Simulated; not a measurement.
Consider the ligand exchange at the Si–C bond: `C=C[SiH](O)O` + `N[SiH](Cl)Cl` → `O[SiH](O)N[SiH](Cl)Cl` + `C=C`.

Computed with an electronic-structure code on PBE0-D4/def2-TZVP structures; ΔE is electronic, products minus reactants. CCSD(T)/CBS adds triple-zeta CCSD(T) − MP2 to the extrapolated MP2 energy (def2 sets, frozen cores). This one scheme is used for every species. Functionals use def2-TZVPP. B3LYP here is the variant with VWN-RPA as its local correlation; programs differ in this. One conformer a species, not always the lowest.

`C=C[SiH](O)O`:

Z-matrix (Å, degrees):
```
Si
C 1 1.850
O 1 1.645 2 111.7
O 1 1.645 2 105.0 3 122.8
H 1 1.482 2 113.5 3 -116.0
C 2 1.331 1 123.3 3 -125.4
H 2 1.089 1 118.4 3 54.2
H 3 0.959 1 116.8 2 49.8
H 4 0.958 1 117.3 2 173.4
H 6 1.087 2 122.2 1 179.5
H 6 1.086 2 121.3 1 -0.5
```

`N[SiH](Cl)Cl`:

```xyz
7

N     0.029   -0.669    0.888
Si   -0.096    0.479   -0.348
Cl    1.709    1.419   -0.496
Cl   -0.528   -0.285   -2.206
H     0.848   -1.251    0.967
H    -0.797   -1.135    1.231
H    -1.165    1.442   -0.037
```

`O[SiH](O)N[SiH](Cl)Cl`:

Z-matrix (Å, degrees):
```
Si
O 1 1.638
N 1 1.726 2 115.2
O 1 1.633 2 106.2 3 114.7
H 1 1.479 2 109.3 3 -122.3
H 2 0.959 1 117.6 3 70.6
Si 3 1.694 1 129.2 2 -76.2
H 3 1.013 1 114.1 2 95.2
H 4 0.958 1 116.6 2 28.4
Cl 7 2.044 3 110.2 1 135.8
Cl 7 2.054 3 107.2 1 16.0
H 7 1.472 3 116.2 1 -103.1
```

`C=C`:

```xyz
6

C    -0.543    0.326   -0.192
C     0.543   -0.326    0.192
H    -0.495    1.141   -0.906
H    -1.525    0.071    0.192
H     0.495   -1.141    0.906
H     1.525   -0.071   -0.192
```

| level | ΔE (kJ/mol) |
| --- | --- |
| PBE-D4 | -63.7 |
| B3LYP-D4 | -72.9 |
| r2SCAN | -69.7 |
| B3LYP | -65.6 |
| HF/def2-TZVPP | -76.0 |
| MP2/def2-TZVPP | -73.7 |
| HF/def2-QZVPP | -76.9 |
| CCSD/CBS(def2) | -73.9 |

Q: What does CCSD(T)/CBS give? (An estimate is asked.)

A: the program gave: -73.4 kJ/mol. The listed levels differ from it by 9.7, 0.5, 3.7, 7.8, -2.6, -0.3, -3.5, -0.5 kJ/mol.

Largest T1 diagnostic among the species: 0.012.

From PBE to PBE0 (25 % exact exchange), in def2-TZVPP and without D4, ΔE moves by −4.8 kJ/mol. The D4 term adds −7.3 kJ/mol with B3LYP and −4.4 kJ/mol with PBE0; it sums over pairs of atoms, weighted by their polarisabilities, and B3LYP, whose exchange is more repulsive, gets the larger term.

CCSD(T)/CBS has its own doubt, a few kJ/mol and more with outer-core shells, so smaller differences from it don't rank the levels.

Wall-clock times of runs on species here (6 to 12 atoms): PBE-D4/def2-TZVPP single point (4 runs), 0.65 to 4.9 s each on 2 to 4 threads, plus one NVIDIA H100 GPU for one of the runs; B3LYP-D4/def2-TZVPP single point (4 runs), 0.85 to 6.5 s each on 2 to 4 threads, plus one NVIDIA H100 GPU for one of the runs; MP2/def2-QZVPP single point (3 runs), 6 to 20 s each on 2 to 4 threads, plus one NVIDIA H100 GPU for one of the runs; PBE0-D4/def2-TZVP vibrational analysis (3 runs), 12 s to 2.1 min each on 2 to 4 threads. They ran on AMD EPYC 7R13 or Arm Neoverse V2 (where recorded). Some hosts and some GPUs were shared, and the program was a development build.
